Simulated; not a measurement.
Basis-set extrapolation for C10H9N, SMILES `Cc1ccc2ccccc2n1` (PBE0-D4/def2-TZVP geometry, frozen core, the Gaussian-basis code of the program). Multiplicity 1, RHF reference.

|  | def2-TZVPP | def2-QZVPP |
| --- | --- | --- |
| HF | -438.543614 | -438.561648 |
| MP2 correlation | -1.770733 | -1.883440 |
| CCSD(T) correlation | -1.897967 | not run |

Energies in hartree. Use E(X) = E(∞) + A·exp(−7.88·√X) for Hartree–Fock and E(X) = E(∞) + B·X^(−2.97) for correlation, with X = 3 and 4, and add CCSD(T) minus MP2 of the smaller set to the MP2 limit.

Question: What is the CCSD(T) energy at the basis-set limit?

Answer: HF limit: -438.561648 + (-0.018034) × 0.13774 = -438.56413. MP2 limit: -1.883440 + (-0.112707) × 0.74074 = -1.96693. Higher-order term: -1.897967 − (-1.770733) = -0.12723. Total: -440.65829 hartree, 5.90 eV below CCSD(T)/def2-TZVPP.

Wall times of runs on this molecule (20 atoms): PBE0-D4/def2-TZVPP single point, 2.7 s; CCSD(T)/def2-TZVPP single point, 64 s. They ran on one NVIDIA H100 GPU, with 4 threads of AMD EPYC 7R13. The hosts and some GPUs were shared with other jobs. The program was a development build.
